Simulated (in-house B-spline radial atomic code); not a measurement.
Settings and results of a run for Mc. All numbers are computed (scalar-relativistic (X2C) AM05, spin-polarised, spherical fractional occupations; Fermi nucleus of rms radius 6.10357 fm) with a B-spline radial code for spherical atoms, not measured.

Command:
```bash
python run_scf.py task.json out
```
Settings (nuclear radius in fm, mass in u):
```
Z                115
configuration    [Rn] 5f14 6d10 7s2 7p3
hamiltonian      x2c
method           am05
spin_polarised   True
nucleus          fermi
rms_radius       6.10357
atomic_mass      290.19624
speed_of_light   137.035999084
```

Output (hartree, bohr):
```
 radial grid: 76 intervals, B-splines of order 8, outer radius 50 bohr

 iter        energy (Eh)    residual
    1      -50533.587940    3.72e+00
    2      -50541.621915    4.29e-01
    3      -50542.525488    1.50e-01
    4      -50542.579637    6.16e-02
    5      -50542.585460    1.28e-02
    6      -50542.586003    3.02e-03
    7      -50542.586140    1.01e-03
    8      -50542.586173    1.41e-04
    9      -50542.586174    1.20e-05
   10      -50542.586174    6.09e-07

 total energy                    -50542.58617
 kinetic                           74413.6641
 electron-nucleus                -142179.8252
 Hartree                           17958.3502
 exchange-correlation               -734.7753

 orbital      occ     eigenvalue          <r>       <r^2>       <1/r>       r_max
 1s up      1.000     -7542.7672    0.0082397 0.000104857     254.793    0.003728
 1s down    1.000     -7542.7663    0.0082397 0.000104857     254.793    0.003728
 2s up      1.000     -1555.0651    0.0378217  0.00177599     64.4764      0.0322
 2s down    1.000     -1555.0648    0.0378217  0.00177599     64.4764      0.0322
 2p up      3.000     -1167.8692    0.0388107  0.00187773     34.2894     0.02936
 2p down    3.000     -1167.8686    0.0388107  0.00187773     34.2894     0.02936
 3s up      1.000      -419.7826     0.101636   0.0120167     21.2537     0.09484
 3s down    1.000      -419.7821     0.101636   0.0120167     21.2537     0.09484
 3p up      3.000      -316.6812     0.111128   0.0144837     13.4706       0.103
 3p down    3.000      -316.6806     0.111128   0.0144837     13.4706       0.103
 3d up      5.000      -248.8643     0.104633   0.0127953     11.4532     0.08641
 3d down    5.000      -248.8639     0.104633   0.0127953     11.4532     0.08641
 4s up      1.000      -121.6909     0.218398   0.0541289     8.66527      0.2108
 4s down    1.000      -121.6903     0.218398   0.0541288     8.66528      0.2108
 4p up      3.000       -88.1895      0.24527   0.0685525     6.07372       0.236
 4p down    3.000       -88.1889      0.24527   0.0685522     6.07373       0.236
 4d up      5.000       -62.8835     0.256315   0.0755793     5.21999      0.2414
 4d down    5.000       -62.8829     0.256314   0.0755788        5.22      0.2414
 5s up      1.000       -32.5603     0.429889    0.207059     3.89597      0.4185
 5s down    1.000       -32.5593     0.429888    0.207058     3.89596      0.4185
 5p up      3.000       -21.2257     0.496305     0.27673     2.88769      0.4787
 5p down    3.000       -21.2246     0.496295    0.276718     2.88773      0.4787
 4f up      7.000       -41.2919     0.242893   0.0679075     4.81256      0.2025
 4f down    7.000       -41.2913     0.242892   0.0679069     4.81258      0.2025
 5d up      5.000       -12.0165     0.563333    0.359373     2.40418      0.5305
 5d down    5.000       -12.0151     0.563308    0.359341     2.40429      0.5305
 6s up      1.000        -6.4127     0.864451    0.831996     1.71197      0.8201
 6s down    1.000        -6.4101     0.864532    0.832138     1.71178      0.8201
 6p up      3.000        -3.2185      1.06753     1.27419     1.25743      0.9863
 6p down    3.000        -3.2165      1.06693     1.27222     1.25773      0.9865
 5f up      7.000        -4.0663     0.657361    0.500073     1.97176      0.5786
 5f down    7.000        -4.0645     0.657329    0.500021     1.97188      0.5785
 6d up      5.000        -0.7833      1.48357     2.52207    0.876905       1.258
 6d down    5.000        -0.7709       1.4648     2.44932    0.886272       1.255
 7s up      1.000        -0.6771      2.08191     4.87071    0.633437       1.826
 7s down    1.000        -0.6354      2.04272     4.68971    0.648643       1.803
 7p up      3.000        -0.1789      3.18838     11.6434    0.393579       2.629
```


One-electron X2C: radii and densities carry no picture-change correction, so inner-shell <1/r> comes out high (for 1s by about 2 % at Z = 33, 5 % at 54, 10 % at 75, 30 % at 118) and <r> low.

Time and hardware: the calculation behind this took 0.33 s of wall time on one thread (processor not recorded).
